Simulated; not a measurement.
Values are calculated unless marked as measured or tabulated.
All-electron atom: Hf14+ in [Kr] 4d10 4f10.75 5s1 5p0.25 (fractional occupations, a model configuration). Code: a radial shooting solver on a logarithmic mesh with Libxc functionals. Model: scalar-relativistic Kohn-Sham, SOGGA, spin-polarised, spherical densities, finite nucleus; open shells are filled with parallel spins first (spin-orbit coupling, left out, can overturn this in heavy ions); Fermi nuclear charge, rms radius 5.347 fm.

Normalised radial functions P(r) = r R(r), r in bohr:

```
   r/bohr * 4d down, o 5p up (the largest magnitude, 1.52, reaches the edge; | marks zero, & curves that meet)
 0.003055                             &
 0.004009                             &
 0.005221                             *o
 0.006853                             *o
 0.008923                             *o
  0.01171                             * o
  0.01537                             *  o
  0.02002                             |*  o
  0.02628                             | *  o
  0.03421                             |  *  o
  0.04491                             |    *o
  0.05895                             |   o   *
  0.07676                             |o          *
   0.1007                         o   |              *
   0.1322                     o       |               *
   0.1722                      o      |          *
    0.226                            o*
   0.2943               *             |      o
   0.3863    *                        |           o
   0.5071  *                          |     o
   0.6603        *             o      |
   0.8667          o       *          |
    1.138         o               *   |
    1.481                 o          *|
    1.944                         o   *
    2.532                            o*
    3.323                             &
```

4d down: eigenvalue -492.56 eV, 1 radial node at r = 0.226 bohr, <r> = 0.521 bohr, 90 % of the charge inside 0.776 bohr. 5p up: eigenvalue -274.61 eV, 3 radial nodes at r = 0.0816, 0.237, 0.579 bohr, <r> = 1.06 bohr, 90 % of the charge inside 1.49 bohr.

Run time: the calculation behind this took 0.23 s of wall time on one thread (processor not recorded).
